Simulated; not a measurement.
By single points with PBE-D3(BJ)/def2-SVP this is an excited spin state. This state lies 2.15 eV above the relaxed state of multiplicity 1. def2 core potentials replace the inner electrons of I.

Species: C20H20Cu4I4N4 with the pieces (SMILES) c1ccncc1 (charge 0, multiplicity 3).

The numbers are results of an electronic-structure code with PBE-D3(BJ)/def2-SVP, not measurements. No frequencies were computed at this level.

Input:
```yaml
crystal:
  periodic: [false, false, false]
  atoms:
    - { symbol: Cu, position_ang: [1.181665, 1.138072, 1.21967] }
    - { symbol: Cu, position_ang: [1.169949, -1.173693, -1.239257] }
    - { symbol: Cu, position_ang: [-1.18075, 1.216118, -1.168032] }
    - { symbol: Cu, position_ang: [-1.201041, -1.226351, 1.133616] }
    - { symbol: I, position_ang: [-1.471019, -1.441334, -1.494583] }
    - { symbol: I, position_ang: [-1.465122, 1.424334, 1.46796] }
    - { symbol: I, position_ang: [1.444452, -1.493118, 1.425136] }
    - { symbol: I, position_ang: [1.453219, 1.459808, -1.450128] }
    - { symbol: C, position_ang: [3.876497, 3.866581, 3.88169] }
    - { symbol: C, position_ang: [4.283504, 3.49267, 2.601847] }
    - { symbol: C, position_ang: [3.45322, 2.708863, 1.836057] }
    - { symbol: N, position_ang: [2.256369, 2.283551, 2.26907] }
    - { symbol: C, position_ang: [1.860125, 2.646263, 3.498947] }
    - { symbol: C, position_ang: [2.630607, 3.427658, 4.327001] }
    - { symbol: H, position_ang: [4.505204, 4.479412, 4.507336] }
    - { symbol: H, position_ang: [5.235767, 3.809534, 2.207472] }
    - { symbol: H, position_ang: [3.731476, 2.405083, 0.836438] }
    - { symbol: H, position_ang: [0.885835, 2.292928, 3.806821] }
    - { symbol: H, position_ang: [2.266188, 3.692593, 5.30671] }
    - { symbol: C, position_ang: [3.917946, -3.871997, -3.875683] }
    - { symbol: C, position_ang: [2.581404, -3.666985, -4.214581] }
    - { symbol: C, position_ang: [1.796789, -2.882223, -3.40294] }
    - { symbol: N, position_ang: [2.263466, -2.300216, -2.287769] }
    - { symbol: C, position_ang: [3.548631, -2.499598, -1.95667] }
    - { symbol: C, position_ang: [4.399181, -3.269107, -2.714594] }
    - { symbol: H, position_ang: [4.559733, -4.48067, -4.492065] }
    - { symbol: H, position_ang: [2.158045, -4.113905, -5.099938] }
    - { symbol: H, position_ang: [0.754948, -2.704025, -3.630994] }
    - { symbol: H, position_ang: [3.883836, -2.021823, -1.046673] }
    - { symbol: H, position_ang: [5.424078, -3.39885, -2.405622] }
    - { symbol: C, position_ang: [-3.858032, 3.90364, -3.883838] }
    - { symbol: C, position_ang: [-3.482682, 2.625835, -4.295372] }
    - { symbol: C, position_ang: [-2.710093, 1.852874, -3.461257] }
    - { symbol: N, position_ang: [-2.297356, 2.277152, -2.257231] }
    - { symbol: C, position_ang: [-2.659733, 3.505452, -1.857209] }
    - { symbol: C, position_ang: [-3.430822, 4.340337, -2.630938] }
    - { symbol: H, position_ang: [-4.462819, 4.534655, -4.514985] }
    - { symbol: H, position_ang: [-3.789454, 2.238368, -5.253758] }
    - { symbol: H, position_ang: [-2.40521, 0.854602, -3.743409] }
    - { symbol: H, position_ang: [-2.314033, 3.807619, -0.878389] }
    - { symbol: H, position_ang: [-3.696464, 5.318647, -2.263387] }
    - { symbol: C, position_ang: [-3.859893, -3.86551, 3.914595] }
    - { symbol: C, position_ang: [-3.764615, -4.136902, 2.5506] }
    - { symbol: C, position_ang: [-2.979368, -3.331513, 1.759984] }
    - { symbol: N, position_ang: [-2.294931, -2.28545, 2.246597] }
    - { symbol: C, position_ang: [-2.386763, -2.020498, 3.559069] }
    - { symbol: C, position_ang: [-3.148965, -2.776944, 4.417264] }
    - { symbol: H, position_ang: [-4.466768, -4.478443, 4.561348] }
    - { symbol: H, position_ang: [-4.296325, -4.965463, 2.110654] }
    - { symbol: H, position_ang: [-2.883648, -3.509314, 0.697732] }
    - { symbol: H, position_ang: [-1.825727, -1.166064, 3.91123] }
    - { symbol: H, position_ang: [-3.1901, -2.522651, 5.464361] }
basis:
  gaussian: { orbitals: def2-svp }
hamiltonian:
  xc: pbe
  dispersion: d3bj
relax:
  max_steps: 150
  f_tol: 0.02
scf:
  lower_state_search: light
magnetization:
  spin_polarized: true
  initial_magnetization: 2
```

Output:

```
[...]
reference -237896.75831807 eV, -8742.5446159745 hartree; 193, 191 occupied and 471, 473 virtual orbitals, 7808 factors
relax step  28: F+E_penalty+E_count = -237899.69709634 eV  Δ(F+E_penalty+E_count) = -7.783e-4 eV  max|allowed force component| = 3.533e-2 eV/Å  Δτ_max = 0.0062 Å  (181 SCF iters, accepted)
these checks for a lower state are left out or cut short: starts, cluster_reference, orbital_swaps, neighbouring_geometries, increment
7808 factors; their error is unknown
mean field -237896.75816451 eV, -8742.5446103316 hartree, gradient 3.4e-6 eV, S^2 2.003468; 1 other end points of the search recorded, 0 dependent functions left out
reference -237896.75826629 eV, -8742.5446140719 hartree; 193, 191 occupied and 471, 473 virtual orbitals, 7808 factors
relax step  29: F+E_penalty+E_count = -237899.69709842 eV  Δ(F+E_penalty+E_count) = -2.082e-6 eV  max|allowed force component| = 3.523e-2 eV/Å  Δτ_max = 0.0005 Å  (161 SCF iters, accepted)
these checks for a lower state are left out or cut short: starts, cluster_reference, orbital_swaps, neighbouring_geometries, increment
7808 factors; their error is unknown
mean field evaluation 1088: about -237896.7589 eV, gradient 1.3e-3 eV
mean field -237896.75888049 eV, -8742.5446366431 hartree, gradient 2.4e-6 eV, S^2 2.003469; 1 other end points of the search recorded, 0 dependent functions left out
reference -237896.75898225 eV, -8742.5446403827 hartree; 193, 191 occupied and 471, 473 virtual orbitals, 7808 factors
relax step  30: F+E_penalty+E_count = -237899.69765604 eV  Δ(F+E_penalty+E_count) = -5.576e-4 eV  max|allowed force component| = 1.582e-2 eV/Å  Δτ_max = 0.0706 Å  (187 SCF iters, accepted)
these checks for a lower state are left out or cut short: starts, cluster_reference, orbital_swaps, neighbouring_geometries, increment
7808 factors; their error is unknown
mean field -237896.76013274 eV, -8742.5446826624 hartree, gradient 2.8e-6 eV, S^2 2.003479; 1 other end points of the search recorded, 0 dependent functions left out
reference -237896.76023449 eV, -8742.5446864017 hartree; 193, 191 occupied and 471, 473 virtual orbitals, 7808 factors
relax step  31: F+E_penalty+E_count = -237899.69839351 eV  Δ(F+E_penalty+E_count) = -7.375e-4 eV  max|allowed force component| = 5.199e-2 eV/Å  Δτ_max = 0.1970 Å  (189 SCF iters, accepted)
these checks for a lower state are left out or cut short: starts, cluster_reference, orbital_swaps, neighbouring_geometries, increment
7808 factors; their error is unknown
mean field evaluation 1120: about -237897.1365 eV, gradient 9.8e-1 eV
mean field -237896.76054814 eV, -8742.5446979283 hartree, gradient 2.3e-6 eV, S^2 2.003477; 1 other end points of the search recorded, 0 dependent functions left out
reference -237896.76064988 eV, -8742.5447016670 hartree; 193, 191 occupied and 471, 473 virtual orbitals, 7808 factors
relax step  32: F+E_penalty+E_count = -237899.69892318 eV  Δ(F+E_penalty+E_count) = -5.297e-4 eV  max|allowed force component| = 3.142e-2 eV/Å  Δτ_max = 0.0335 Å  (193 SCF iters, accepted)
these checks for a lower state are left out or cut short: starts, cluster_reference, orbital_swaps, neighbouring_geometries, increment
7808 factors; their error is unknown
mean field evaluation 1152: about -237896.7611 eV, gradient 1.2e-3 eV
mean field -237896.76114577 eV, -8742.5447198908 hartree, gradient 3.3e-6 eV, S^2 2.003475; 1 other end points of the search recorded, 0 dependent functions left out
reference -237896.76124748 eV, -8742.5447236285 hartree; 193, 191 occupied and 471, 473 virtual orbitals, 7808 factors
relax step  33: F+E_penalty+E_count = -237899.69963456 eV  Δ(F+E_penalty+E_count) = -7.114e-4 eV  max|allowed force component| = 9.264e-3 eV/Å  Δτ_max = 0.0811 Å  (190 SCF iters, accepted)
these checks for a lower state are left out or cut short: starts, cluster_reference, orbital_swaps, neighbouring_geometries, increment
7808 factors; their error is unknown
mean field evaluation 1184: about -237896.6553 eV, gradient 6.1e-5 eV
mean field -237896.76190641 eV, -8742.5447478436 hartree, gradient 2.9e-6 eV, S^2 2.003484; 1 other end points of the search recorded, 0 dependent functions left out
reference -237896.76200809 eV, -8742.5447515804 hartree; 193, 191 occupied and 471, 473 virtual orbitals, 7808 factors
relax step  34: F+E_penalty+E_count = -237899.70016313 eV  Δ(F+E_penalty+E_count) = -5.286e-4 eV  max|allowed force component| = 5.841e-2 eV/Å  Δτ_max = 0.1964 Å  (191 SCF iters, accepted)
these checks for a lower state are left out or cut short: starts, cluster_reference, orbital_swaps, neighbouring_geometries, increment
7808 factors; their error is unknown
mean field -237896.76225544 eV, -8742.5447606704 hartree, gradient 2.7e-6 eV, S^2 2.003481; 1 other end points of the search recorded, 0 dependent functions left out
reference -237896.76235710 eV, -8742.5447644063 hartree; 193, 191 occupied and 471, 473 virtual orbitals, 7808 factors
relax step  35: F+E_penalty+E_count = -237899.70067165 eV  Δ(F+E_penalty+E_count) = -5.085e-4 eV  max|allowed force component| = 3.175e-2 eV/Å  Δτ_max = 0.0203 Å  (194 SCF iters, accepted)
these checks for a lower state are left out or cut short: starts, cluster_reference, orbital_swaps, neighbouring_geometries, increment
7808 factors; their error is unknown
mean field evaluation 1216: about -237896.7625 eV, gradient 3.0e-3 eV
mean field -237896.76251834 eV, -8742.5447703318 hartree, gradient 3.1e-6 eV, S^2 2.003481; 1 other end points of the search recorded, 0 dependent functions left out
reference -237896.76261998 eV, -8742.5447740668 hartree; 193, 191 occupied and 471, 473 virtual orbitals, 7808 factors
relax step  36: F+E_penalty+E_count = -237899.70110530 eV  Δ(F+E_penalty+E_count) = -4.336e-4 eV  max|allowed force component| = 2.661e-2 eV/Å  Δτ_max = 0.0893 Å  (192 SCF iters, accepted)
these checks for a lower state are left out or cut short: starts, cluster_reference, orbital_swaps, neighbouring_geometries, increment
7808 factors; their error is unknown
mean field evaluation 1248: about -237896.6588 eV, gradient 1.8e-3 eV
mean field -237896.76250158 eV, -8742.5447697158 hartree, gradient 3.2e-6 eV, S^2 2.003487; 1 other end points of the search recorded, 0 dependent functions left out
reference -237896.76260321 eV, -8742.5447734508 hartree; 193, 191 occupied and 471, 473 virtual orbitals, 7808 factors
relax step  37: F+E_penalty+E_count = -237899.70127686 eV  Δ(F+E_penalty+E_count) = -1.716e-4 eV  max|allowed force component| = 5.016e-2 eV/Å  Δτ_max = 0.1698 Å  (191 SCF iters, accepted)
these checks for a lower state are left out or cut short: starts, cluster_reference, orbital_swaps, neighbouring_geometries, increment
7808 factors; their error is unknown
mean field -237896.76271854 eV, -8742.5447776891 hartree, gradient 2.6e-6 eV, S^2 2.003481; 1 other end points of the search recorded, 0 dependent functions left out
reference -237896.76282016 eV, -8742.5447814234 hartree; 193, 191 occupied and 471, 473 virtual orbitals, 7808 factors
relax step  38: F+E_penalty+E_count = -237899.70165184 eV  Δ(F+E_penalty+E_count) = -3.750e-4 eV  max|allowed force component| = 1.481e-2 eV/Å  Δτ_max = 0.0162 Å  (182 SCF iters, accepted)
these checks for a lower state are left out or cut short: starts, cluster_reference, orbital_swaps, neighbouring_geometries, increment
7808 factors; their error is unknown
mean field evaluation 1280: about -237896.7627 eV, gradient 1.9e-3 eV
mean field -237896.76274292 eV, -8742.5447785849 hartree, gradient 2.2e-6 eV, S^2 2.003480; 1 other end points of the search recorded, 0 dependent functions left out
reference -237896.76284453 eV, -8742.5447823190 hartree; 193, 191 occupied and 471, 473 virtual orbitals, 7808 factors
relax step  39: F+E_penalty+E_count = -237899.70184360 eV  Δ(F+E_penalty+E_count) = -1.918e-4 eV  max|allowed force component| = 6.490e-3 eV/Å  Δτ_max = 0.0518 Å  (191 SCF iters, accepted)
7808 factors; their error is unknown
mean field evaluation 1312: about -237896.7635 eV, gradient 6.0e-3 eV
mean field evaluation 1344: about -237896.2914 eV, gradient 6.3e0 eV
mean field evaluation 1376: about -237896.2537 eV, gradient 1.5e0 eV
mean field evaluation 1408: about -237896.6591 eV, gradient 1.3e-2 eV
mean field -237896.76348142 eV, -8742.5448057243 hartree, gradient 3.5e-6 eV, S^2 2.003479; 12 other end points of the search recorded, 0 dependent functions left out
reference -237896.76358303 eV, -8742.5448094585 hartree; 193, 191 occupied and 471, 473 virtual orbitals, 7808 factors
Total energy: -237899.70268371 eV, -8742.6528194161 hartree
Atom 0 at     0.884223     0.770860     0.746348 Å, force    -0.001618    -0.001471    -0.000317 eV/Å
Atom 1 at     0.755931    -1.105695    -1.080682 Å, force     0.003293    -0.020880     0.015202 eV/Å
Atom 2 at    -0.922667     0.808590    -1.103761 Å, force    -0.005169     0.014649    -0.009595 eV/Å
Atom 3 at    -0.993595    -1.020635     0.773460 Å, force     0.003187     0.012953    -0.014764 eV/Å
Atom 4 at    -1.740764    -1.720575    -1.779285 Å, force     0.000117    -0.000585     0.001713 eV/Å
Atom 5 at    -1.586415     1.566067     1.453450 Å, force     0.000497    -0.000384    -0.001596 eV/Å
Atom 6 at     1.464279    -1.787902     1.507215 Å, force     0.004653     0.000331    -0.009533 eV/Å
Atom 7 at     1.592789     1.438516    -1.791913 Å, force    -0.003168     0.009854    -0.000297 eV/Å
Atom 8 at     3.418661     3.570987     3.726430 Å, force     0.003067     0.011247    -0.011606 eV/Å
Atom 9 at     3.225614     3.942979     2.379332 Å, force    -0.004544    -0.006289     0.015755 eV/Å
Atom 10 at     2.532619     3.087364     1.525206 Å, force     0.006131    -0.007919    -0.008164 eV/Å
Atom 11 at     2.033212     1.889610     1.936292 Å, force     0.002409    -0.006908     0.009129 eV/Å
Atom 12 at     2.212825     1.529008     3.237427 Å, force    -0.008980     0.017912    -0.005171 eV/Å
Atom 13 at     2.892313     2.332876     4.150191 Å, force     0.000809    -0.012861     0.001445 eV/Å
Atom 14 at     3.960937     4.225777     4.423492 Å, force    -0.000731    -0.000410     0.002033 eV/Å
Atom 15 at     3.611166     4.896348     1.989220 Å, force    -0.000743     0.000426     0.001424 eV/Å
Atom 16 at     2.363087     3.340911     0.466477 Å, force    -0.001872    -0.001539     0.000185 eV/Å
Atom 17 at     1.792958     0.552871     3.528351 Å, force     0.001538     0.000648    -0.002883 eV/Å
Atom 18 at     3.007802     1.988054     5.188308 Å, force     0.003388     0.002987    -0.002160 eV/Å
Atom 19 at     4.024787    -3.674102    -3.516230 Å, force    -0.000004    -0.000747    -0.001796 eV/Å
Atom 20 at     2.648346    -3.852251    -3.762256 Å, force     0.000370    -0.000362     0.000956 eV/Å
Atom 21 at     1.722613    -3.098699    -3.041142 Å, force    -0.001693    -0.001457    -0.002751 eV/Å
Atom 22 at     2.092400    -2.190115    -2.100753 Å, force    -0.002692     0.008209     0.000628 eV/Å
Atom 23 at     3.421012    -2.015569    -1.861186 Å, force     0.002836     0.000248    -0.000822 eV/Å
Atom 24 at     4.405382    -2.730693    -2.540997 Å, force    -0.001146    -0.002141     0.004720 eV/Å
Atom 25 at     4.778708    -4.253557    -4.068399 Å, force     0.000207     0.001045    -0.001089 eV/Å
Atom 26 at     2.290690    -4.573518    -4.511552 Å, force    -0.000055     0.000278     0.000518 eV/Å
Atom 27 at     0.638691    -3.208109    -3.204317 Å, force     0.000627    -0.000438     0.000461 eV/Å
Atom 28 at     3.678518    -1.270811    -1.092421 Å, force    -0.000256     0.000512    -0.000783 eV/Å
Atom 29 at     5.464117    -2.548095    -2.305802 Å, force    -0.000120    -0.000080     0.000145 eV/Å
Atom 30 at    -3.529230     3.972764    -3.630474 Å, force     0.003410     0.014695     0.003710 eV/Å
Atom 31 at    -3.652039     2.593102    -3.891452 Å, force     0.003632    -0.013540     0.000919 eV/Å
Atom 32 at    -2.907848     1.685326    -3.138455 Å, force    -0.005167     0.004298    -0.003553 eV/Å
Atom 33 at    -2.061641     2.077537    -2.150243 Å, force     0.006768    -0.021536     0.004128 eV/Å
Atom 34 at    -1.940011     3.409043    -1.895441 Å, force     0.000328     0.010741     0.009087 eV/Å
Atom 35 at    -2.648468     4.375854    -2.605954 Å, force    -0.001856    -0.004606    -0.007685 eV/Å
Atom 36 at    -4.102359     4.712231    -4.208139 Å, force    -0.001875    -0.000264     0.001751 eV/Å
Atom 37 at    -4.323729     2.218238    -4.677481 Å, force    -0.000398    -0.000763    -0.000702 eV/Å
Atom 38 at    -2.975589     0.599473    -3.311017 Å, force     0.001781     0.000045    -0.001420 eV/Å
Atom 39 at    -1.246424     3.682352    -1.084659 Å, force    -0.000317     0.000245     0.000850 eV/Å
Atom 40 at    -2.510324     5.437991    -2.356374 Å, force     0.000851     0.000915    -0.000782 eV/Å
Atom 41 at    -3.724402    -3.511784     3.855639 Å, force    -0.007851    -0.015267    -0.022946 eV/Å
Atom 42 at    -3.719704    -3.845589     2.485586 Å, force    -0.004104     0.003041     0.023146 eV/Å
Atom 43 at    -2.951281    -3.091164     1.600086 Å, force    -0.000543    -0.000798    -0.008167 eV/Å
Atom 44 at    -2.200356    -2.032449     2.003570 Å, force     0.001801     0.005998     0.030801 eV/Å
Atom 45 at    -2.200271    -1.708338     3.326008 Å, force    -0.005042    -0.020585    -0.011888 eV/Å
Atom 46 at    -2.940626    -2.416095     4.270797 Å, force     0.008214     0.018836     0.003525 eV/Å
Atom 47 at    -4.320522    -4.088138     4.577704 Å, force     0.001853    -0.001749    -0.000203 eV/Å
Atom 48 at    -4.310742    -4.689855     2.101559 Å, force     0.000008    -0.000285     0.000019 eV/Å
Atom 49 at    -2.921086    -3.319637     0.522864 Å, force    -0.000717     0.001604    -0.000091 eV/Å
Atom 50 at    -1.580564    -0.842913     3.609220 Å, force    -0.000131     0.001414    -0.000822 eV/Å
Atom 51 at    -2.902620    -2.108441     5.326056 Å, force    -0.000987     0.000731    -0.000666 eV/Å
Dipole moment:     0.011368     0.036992     0.050691 e Å
```

Cost: very roughly 6 core-hours.
